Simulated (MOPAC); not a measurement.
MOPAC input (AM1):

```
AM1 FORCE THERMO(298,298) PRECISE LET CHARGE=-1 GEO-OK AUX(PRECISION=9) THREADS=1
H4AsSi

Si   -1.54399761 1    0.17753316 1    0.38563693 1
As    0.81352402 1   -0.12398234 1   -0.23687823 1
H    -2.38382048 1   -0.67969426 1   -0.46030421 1
H    -2.00781893 1    1.56166766 1    0.21517786 1
H    -1.81541457 1   -0.17682950 1    1.78586997 1
H     1.30072481 1    0.88575678 1    0.82104542 1
```

Output:

```
 *******************************************************************************
 **                                                                           **
 **                              MOPAC v23.2.5                                **
 **                                                                           **
 *******************************************************************************
 ** MOPAC's Digital Object Identifier: https://doi.org/10.5281/zenodo.6511958 **
 **                                                                           **
 ** Please cite the open-source release paper for use of this MOPAC version:  **
 ** J. E. Moussa and J. J. P. Stewart (2026)                                  **
 ** MOPAC: An open-source semiempirical molecular orbital program             **
 ** J. Open Source Softw., 11(119), 8025, https://doi.org/10.21105/joss.08025 **
 *******************************************************************************

                              AM1 CALCULATION RESULTS

 *******************************************************************************
 *  AM1        - The AM1 Hamiltonian to be used
 *  GEO-OK     - OVERRIDE INTERATOMIC DISTANCE AND OTHER SAFETY CHECKS
 *
 *
 *
 *                 CHARGE ON SYSTEM = -1
 *
 *
 *
 *  LET        - OVERRIDE SOME SAFETY CHECKS
 *  PRECISE    - TIGHTER CRITERIA TO BE USED
 *  FORCE      - FORCE CALCULATION SPECIFIED
 *  AUX        - OUTPUT AUXILIARY INFORMATION
 *  THERMO     - THERMODYNAMIC QUANTITIES TO BE CALCULATED
 *******************************************************************************
AM1 FORCE THERMO(298,298) PRECISE LET CHARGE=-1 GEO-OK AUX(PRECISION=9) THREADS=1
 H4AsSi

   ATOM   CHEMICAL          X               Y               Z
  NUMBER   SYMBOL      (ANGSTROMS)     (ANGSTROMS)     (ANGSTROMS)

     1      Si         -1.54399761  *   0.17753316  *   0.38563693  *
     2      As          0.81352402  *  -0.12398234  *  -0.23687823  *
     3       H         -2.38382048  *  -0.67969426  *  -0.46030421  *
     4       H         -2.00781893  *   1.56166766  *   0.21517786  *
     5       H         -1.81541457  *  -0.17682950  *   1.78586997  *
     6       H          1.30072481  *   0.88575678  *   0.82104542  *

          CARTESIAN COORDINATES

    NO.       ATOM           X           Y           Z

     1        Si         -1.5440      0.1775      0.3856
     2        As          0.8135     -0.1240     -0.2369
     3         H         -2.3838     -0.6797     -0.4603
     4         H         -2.0078      1.5617      0.2152
     5         H         -1.8154     -0.1768      1.7859
     6         H          1.3007      0.8858      0.8210

  H: (AM1): M.J.S. DEWAR ET AL, J. AM. CHEM. SOC. 107 3902-3909 (1985)
 Si: (AM1): M.J.S.DEWAR, C. JIE, ORGANOMETALLICS, 6, 1486-1490 (1987).
 As: (AM1): J. J. P. STEWART, J. MOL. MOD., 10, 155-164 (2004)

           Empirical Formula: H4 Si As  =     6 atoms
[...]
 TRAVEL (Ang.)       0.4350         Si1 -- H 5         +19.3% ( 35.0%)      7.4%
 REDUCED MASS        0.4367         Si1 -- As2          +1.8% ( 10.6%)      0.0%
 EFFECTIVE MASS      1.4953
 FORCE CONSTANT      0.1713

 VIBRATION          8    5A'         ATOM PAIR     ENERGY CONTRIBUTION    RADIAL
 FREQUENCY           824.95         Si1 -- H 5         +45.4% ( 53.0%)      0.9%
 TRANSITION DIPOLE   0.5517         Si1 -- H 4         +45.4% ( 53.0%)      0.9%
 TRAVEL (Ang.)       0.4406         Si1 -- H 3          +7.5% ( 21.5%)     28.4%
 REDUCED MASS        0.4211         Si1 -- As2          +1.6% ( 10.0%)      0.8%
 EFFECTIVE MASS      1.4338
 FORCE CONSTANT      0.1688

 VIBRATION          9    6A'         ATOM PAIR     ENERGY CONTRIBUTION    RADIAL
 FREQUENCY          2169.32         As2 -- H 6         +99.9% ( 99.9%)    100.0%
 TRANSITION DIPOLE   1.0869
 TRAVEL (Ang.)       0.1770
 REDUCED MASS        0.9922
 EFFECTIVE MASS      1.2243
 FORCE CONSTANT      2.7510

 VIBRATION         10    4A"         ATOM PAIR     ENERGY CONTRIBUTION    RADIAL
 FREQUENCY          2216.73         Si1 -- H 4         +49.8% ( 71.4%)     98.3%
 TRANSITION DIPOLE   0.5482         Si1 -- H 5         +49.8% ( 71.4%)     98.3%
 TRAVEL (Ang.)       0.2444         Si1 -- As2          +0.2% (  4.4%)      0.0%
 REDUCED MASS        0.5093         Si1 -- H 3          +0.2% (  4.3%)      0.0%
 EFFECTIVE MASS      1.3924
 FORCE CONSTANT      1.4746

 VIBRATION         11    7A'         ATOM PAIR     ENERGY CONTRIBUTION    RADIAL
 FREQUENCY          2227.48         Si1 -- H 3         +51.4% ( 72.3%)     99.0%
 TRANSITION DIPOLE   0.4930         Si1 -- H 4         +24.2% ( 49.6%)     93.7%
 TRAVEL (Ang.)       0.2759         Si1 -- H 5         +24.2% ( 49.6%)     93.7%
 REDUCED MASS        0.3976         Si1 -- As2          +0.2% (  4.5%)      1.5%
 EFFECTIVE MASS      1.3933
 FORCE CONSTANT      1.1622

 VIBRATION         12    8A'         ATOM PAIR     ENERGY CONTRIBUTION    RADIAL
 FREQUENCY          2251.68         Si1 -- H 3         +49.2% ( 69.0%)     99.1%
 TRANSITION DIPOLE   0.2552         Si1 -- H 5         +25.4% ( 49.5%)     97.2%
 TRAVEL (Ang.)       0.2860         Si1 -- H 4         +25.4% ( 49.5%)     97.2%
 REDUCED MASS        0.3662
 EFFECTIVE MASS      1.1228
 FORCE CONSTANT      1.0940

      SYMMETRY NUMBER FOR POINT-GROUP Cs  =  1

          SYSTEM IS A GROUND STATE

 H4AsSi

          MOLECULE IS NOT LINEAR

          THERE ARE 12 GENUINE VIBRATIONS IN THIS SYSTEM
          THIS THERMODYNAMICS CALCULATION IS LIMITED TO
          MOLECULES WHICH HAVE NO INTERNAL ROTATIONS

                    CALCULATED THERMODYNAMIC PROPERTIES
                                          *
   TEMP. (K)   PARTITION FUNCTION   H.O.F.    ENTHALPY  HEAT CAPACITY ENTROPY
                                   KCAL/MOL   CAL/MOLE    CAL/K/MOL  CAL/K/MOL

 298.00  VIB.     0.7720D+01                  1446.0397     9.8822     8.9139
         ROT.     0.3105D+05                   888.2803     2.9808    23.5349
         INT.     0.2397D+06                  2334.3200    12.8630    32.4489
         TRA.     0.1071D+28                  1480.4672     4.9680    39.9185
         TOT.                       -9.729    3814.7872    17.8310    72.3674

   *: NOTE: HEATS OF FORMATION ARE RELATIVE TO THE
            ELEMENTS IN THEIR STANDARD STATE AT 298K
              (=  Standard Enthalpy of Formation).

            Hvib:  Zero-point energy is not included.
                   frequencies of less than zero cm-1 are not included.
            Hrot = (3/2)RT
            Htra = (3/2)RT + pV = (5/2)RT

            Heat capacity is Cp, not Cv

          For more information, see: HTTP://OpenMOPAC.net/Manual/thermochemistry.html

           FORCE CONSTANT IN CARTESIAN COORDINATES (Millidynes/A)

    ATOM   CHEMICAL       X               Y               Z
   NUMBER   SYMBOL  FORCE CONSTANT  FORCE CONSTANT  FORCE CONSTANT

      1      Si        2.704458        4.034975        3.867249
      2      As        1.671931        2.924823        0.065640
      3       H        0.453536        2.604743        0.232451
      4       H        0.558218        0.781559        1.924632
      5       H        0.558223        0.781635        1.924551
      6       H        0.141074        2.752056        0.001786

 **********************
 *                    *
 * JOB ENDED NORMALLY *
 *                    *
 **********************

 == MOPAC DONE ==
```

The dipole moment of an ion depends on the origin.
